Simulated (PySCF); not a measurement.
Results of a calculation; reference values are marked as such.
## C2H7GeO3

C2H7GeO3 is a small molecule (built as: C site whose three back bonds go to CH3, OGeH3, OH; end group O), neutral, doublet. The structure, one conformer, was relaxed in the gas phase by PBE0-D3(BJ)/def2-SVP. No frequency run checks that it is a minimum.

SMILES: CC([O])(O)[O][GeH3]

```csv
atom,x (Å),y (Å),z (Å)
C1,-0.456,-0.559,-0.223
C2,-1.595,0.176,0.550
O3,0.355,0.367,-0.837
Ge4,1.983,0.704,-0.141
O5,-0.972,-1.363,-1.232
O6,0.141,-1.263,0.762
H7,-2.296,-0.536,1.005
H8,-1.184,0.841,1.320
H9,-2.103,0.769,-0.223
H10,1.827,1.251,1.288
H11,2.520,1.777,-1.096
H12,2.838,-0.572,-0.169
H13,-1.412,-2.107,-0.804
```

EPR values by unrestricted B3LYP, IGLO-III on C O, def2-TZVP-core on Ge, pcH-1 on H (-core: s and p functions uncontracted, three tight s functions added).

Q: Predict g and the largest hyperfine couplings. Where does the spin sit?

A: g = 2.0023, 2.0086, 2.0270. The spin sits on O6 (85 %, bonded to 1 C) by Mulliken populations.
```
atom  isotope  isotropic (MHz)  dipolar, principal values (MHz)
  O6      17O            -50.8             -246.1, 122.3, 123.7
  C2      13C             84.7               -14.1, -13.6, 27.7
  H9       1H             71.6                  -7.1, -2.3, 9.4
  C1      13C            -23.8                  -7.4, -1.0, 8.4
  H7       1H             -9.9                 -9.1, -2.7, 11.8
 H12       1H             13.4                  -2.9, -2.3, 5.2
```

Q: How do the isotropic couplings move with BHandHLYP?

A: O6 -50.8 to -77.2 MHz, C2 84.7 to 74.4 MHz, H9 71.6 to 58.5 MHz, C1 -23.8 to -33.5 MHz.

Hyperfine couplings lack scalar relativity, which matters from Cu on.

The 2 runs behind this took 8.3 min in all, one thread each of Arm Neoverse V1 on a shared host, launched as `OMP_NUM_THREADS=1 python cluster_run.py task.json out`.
